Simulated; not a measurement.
Task: All-electron atom: Th III in [Rn] 5f0.5 6d1 7s0.5 (fractional occupations, a model configuration). Method: scalar-relativistic Kohn-Sham, PBEsol, spin-polarised, spherical densities, point nucleus; open shells are filled with parallel spins first (spin-orbit coupling, left out, can overturn this in heavy ions); computed with a radial shooting solver on a logarithmic mesh with Libxc functionals. Some entries of the table are withheld. Estimate them.

orbital,occ.,eigenvalue (eV),<1/r> (bohr^-1)
1s up,1,-110039.7,118.3
1s down,1,-110039.7,118.3
2s up,1,-20414.64,27.84
2s down,1,-20414.62,27.84
2p up,3,-17079.01,23.48
2p down,3,-17078.99,23.48
3s up,1,-5124.869,10.28
3s down,1,-5124.824,10.28
3p up,3,-4194.092,9.043
3p down,3,-4194.046,9.043
3d up,5,-3361.269,8.412
3d down,5,-3361.227,8.412
4s up,1,-1296.689,4.474
4s down,1,-1296.646,4.474
4p up,3,-992.5138,3.952
4p down,3,-992.4747,3.952
4d up,5,-677.8352,3.569
4d down,5,-677.7915,3.569
4f up,7,-340.8287,3.221
4f down,7,-340.7714,3.221
5s up,1,-294.7204,1.997
5s down,1,-294.5393,1.997
5p up,3,-202.0462,1.724
5p down,3,-201.8188,1.725
5d up,5,-102.5793,1.418
5d down,5,-102.2881,1.419
6s up,1,-58.4511,0.8524
6s down,1,-57.9031,0.8553
6p up,3,-36.1168,(1)
6p down,3,-35.3598,(2)
5f up,0.5,-16.1648,0.8363
5f down,0,-15.5662,0.8478
7s up,0.5,-15.5004,0.3578
6d up,1,-15.3138,0.4556
7s down,0,-14.2871,0.3559
6d down,0,-14.1794,0.4603

Result: 
(1) 6p up <1/r> (bohr^-1): 0.6851
(2) 6p down <1/r> (bohr^-1): 0.6905

Run time: the run behind this took 0.52 s of wall time on one thread (processor not recorded).
